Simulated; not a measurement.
Consider the hydrogenolysis of a B–C bond: `CB(F)BC=N` + H₂ → `BB(C)F` + `C=N`.

Program: an electronic-structure code. Geometries: PBE0-D4/def2-TZVP. ΔE: electronic, gas phase. CCSD(T)/CBS is the MP2 limit (def2-TZVPP, def2-QZVPP) plus CCSD(T) − MP2 in def2-TZVPP, frozen cores. This one scheme is used for every species. DFT in def2-TZVPP. Each species was taken in one conformer, which may not be the lowest.

`CB(F)BC=N`:

```xyz
12

C    -1.027   -1.544    0.822
B    -0.521   -0.069    0.725
F    -0.247    0.560    1.877
B    -0.238    0.751   -0.724
C     1.197    0.909   -1.305
N     2.098    1.528   -0.645
H    -0.165   -2.181    1.059
H    -1.474   -1.930   -0.096
H    -1.737   -1.663    1.646
H    -1.130    1.273   -1.336
H     1.462    0.618   -2.328
H     1.782    1.748    0.305
```

H₂:

Z-matrix (Å, degrees):
```
H
H 1 0.746
```

`BB(C)F`:

Cartesian coordinates in Å:
```
B 1.197 0.883 0.646
B -0.324 0.200 0.440
C -0.687 -0.781 -0.726
F -1.309 0.500 1.299
H 2.050 0.344 1.293
H 1.515 1.904 0.103
H 0.159 -1.103 -1.336
H -1.407 -0.282 -1.388
H -1.195 -1.667 -0.330
```

`C=N`:

Cartesian coordinates in Å:
```
C -0.370 0.082 -0.093
N 0.849 -0.071 -0.377
H -0.801 -0.041 0.908
H -1.066 0.357 -0.888
H 1.388 -0.326 0.451
```

```
    species  ωB97X-V energy (Eh)
`CB(F)BC=N`           -284.15073
         H₂             -1.17262
   `BB(C)F`           -190.69538
      `C=N`            -94.63501
```

Work out ΔE.

ΔE = (-190.69538) + (-94.63501) − (-284.15073) − (-1.17262) = -0.00704 Eh = -18.5 kJ/mol. CCSD(T)/CBS gives -15.4 kJ/mol.

Largest T1 diagnostic among the species: 0.015.

From PBE to PBE0 (25 % exact exchange), in def2-TZVPP and without D4, ΔE moves by −10.1 kJ/mol. In def2-TZVPP, CCSD(T) changes the Hartree–Fock value by +29.5 kJ/mol (the triples alone add +6.8 kJ/mol) and MP2 changes it by +33.3 kJ/mol. The D4 term adds +8.7 kJ/mol with B3LYP and +5.0 kJ/mol with PBE0; it sums over pairs of atoms, weighted by their polarisabilities, and B3LYP, whose exchange is more repulsive, gets the larger term.

B3LYP here is the variant with VWN-RPA as its local correlation; programs differ in this.

Wall-clock times of runs on species here (2 to 12 atoms): PBE0-D4/def2-TZVPP single point (4 runs), 0.05 to 2.9 s each on 2 to 4 threads; wB97X-V/def2-TZVPP single point (4 runs), 0.15 to 8 s each on 2 to 4 threads; PBE0-D4/def2-TZVP vibrational analysis (3 runs), 0.15 to 75 s each on 2 threads; PBE0-D4/def2-TZVP relaxation (4 runs), 0.15 to 45 s each on 2 to 4 threads; CCSD(T)/def2-TZVPP single point (4 runs), 0.1 s to 4.5 min each on 2 to 4 threads; MP2/def2-QZVPP single point (2 runs), 14 to 35 s each on 2 to 4 threads. They ran on AMD EPYC 7B13 or Arm Neoverse V1 (where recorded). Some hosts were shared, so the times are rough. The program was a development build.
